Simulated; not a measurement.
Input:

Input:
```yaml
crystal:
  periodic: [false, false, false]
  atoms:
    - {symbol: Ta, position_ang: [0.11608780, -0.09413614, 0.11378405]}
    - {symbol: O, position_ang: [0.50721003, 0.63472421, -1.40720343]}
    - {symbol: O, position_ang: [-1.56651118, 0.22426804, 0.36892397]}
basis:
  gaussian:
    orbitals: def2-TZVPD
hamiltonian:
  xc: {name: B2PLYP}
magnetization: {spin_polarized: true, initial_magnetization: 1}
correlation: {electrons: outside_noble_gas}
```

Which total energy does the run end on?

-207.31530 Eh (B2PLYP/def2-TZVPD). The basis has 123 functions.

The spin state was set by rule; other spins were not relaxed.
